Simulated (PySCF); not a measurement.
# Rn⁵⁴⁺ (radon, charge +54) across methods

[Ar] 3d10 4s2 4p2, high-spin 3P determinant. Computed with PySCF 2.14 in an even-tempered Gaussian basis (17 s from 7.4 bohr⁻², ratio 2.5; 11 p from 9.7 bohr⁻², ratio 2.5; 8 d from 17 bohr⁻², ratio 2.5; 4 f from 46 bohr⁻², ratio 2.7; 4 g from 69 bohr⁻², ratio 2.7), with the non-relativistic Hamiltonian (point nucleus).

```csv
method,E (hartree),mean ε 4s α (eV),mean ε 4s β (eV),mean ε 4p α (eV),Σ⟨r²⟩ (bohr²),⟨S²⟩
UHF,-19614.51844,-3271.7,-3241.2,-3163.0,1.143,2.002
r2SCAN,-19615.84,-3235.7,-3218.9,-3134.7,1.143,2.001
PW91,-19616.51,-3232.5,-3220.9,-3133.2,1.142,2.000
LDA,-19605.13,-3231.6,-3221.0,-3132.7,1.142,2.000
PBE,-19615.12,-3232.0,-3220.4,-3132.7,1.142,2.000
PBE0,-19615.43,-3242.3,-3226.1,-3140.6,1.142,2.001
MN15,-19618.45,-3237.7,-3223.9,-3148.3,1.143,2.000
```

A non-relativistic calculation at this Z misses sizeable relativistic shifts. Spin-orbit coupling is strong in this species (close to jj coupling), so the high-spin LS determinant is a model state, not a physical level.
